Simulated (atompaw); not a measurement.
**Cutoff test, uranium, PAW (atompaw)**

- Element: uranium
- Generator: atompaw 4.2.0.5
- Type: PAW
- Functional: PBE
- Relativity: scalar-relativistic
- Frozen core: [Xe] 4f14 5d10
- Valence charge: 14
- Reference configuration: 5f4 6s2 6p6 6d0 7s2 7p0
- Partial waves: 6s (bound): rc 1.95 bohr; 7s (bound): rc 3.00 bohr; 6p (bound): rc 2.70 bohr; 7p (bound, empty): rc 2.75 bohr; 6d (bound, empty): rc 3.00 bohr; 6d channel at 2.25 Ry: rc 3.00 bohr; 5f (bound): rc 1.70 bohr; 5f channel at 1.35 Ry: rc 3.00 bohr
- Local potential: bessel scheme, radius 2.55 bohr
- Core correction: smooth core density matched at 1.90 bohr
- Augmentation charge: besselshape compensation charge, radius 2.90 bohr; PAW radius 3.00 bohr; waves and projectors: custom rrkj vanderbiltortho

The pseudo-atom Hamiltonian at the reference potential is diagonalised in spherical Bessel functions j_l(qr) that vanish at 20 bohr, with q² up to the cutoff. All-electron valence levels (Ry): 6s -3.3334, 7s -0.2811, 6p -1.5672, 7p -0.0759, 6d -0.1179, 5f -0.0594.

Problem. How do the lowest levels (Ry) of each channel move with the cutoff, and are there ghosts?

Solution.

| cutoff (Ry) | s #1 | s #2 | p #1 | p #2 | p #3 | d #1 | d #2 | f #1 | Σ f·Δε (mRy) |
| --- | --- | --- | --- | --- | --- | --- | --- | --- | --- |
| 8 | -3.3023 | -0.2811 | -1.5598 | -0.0682 | 0.0546 | -0.1157 | 0.0497 | 0.0909 | 708.4 |
| 15 | -3.3329 | -0.2811 | -1.5670 | -0.0755 | 0.0512 | -0.1178 | 0.0493 | 0.0909 | 603.8 |
| 30 | -3.3333 | -0.2812 | -1.5672 | -0.0758 | 0.0511 | -0.1179 | 0.0493 | 0.0418 | 405.0 |
| 45 | -3.3334 | -0.2812 | -1.5673 | -0.0758 | 0.0511 | -0.1179 | 0.0493 | -0.0577 | 6.7 |
| 70 | -3.3334 | -0.2812 | -1.5673 | -0.0758 | 0.0511 | -0.1179 | 0.0493 | -0.0591 | 1.3 |
| 100 | -3.3334 | -0.2812 | -1.5673 | -0.0758 | 0.0511 | -0.1179 | 0.0493 | -0.0593 | 0.3 |
| 400 | -3.3334 | -0.2812 | -1.5673 | -0.0758 | 0.0511 | -0.1179 | 0.0493 | -0.0594 | 0.0 |

Result: no extra level below or beside the all-electron valence levels (s, p, d, f tested); 10 mRy is reached at 45 Ry and 1 mRy at 80 Ry.

Run time: the atompaw run behind this took 2.1 min on one thread (processor not recorded).
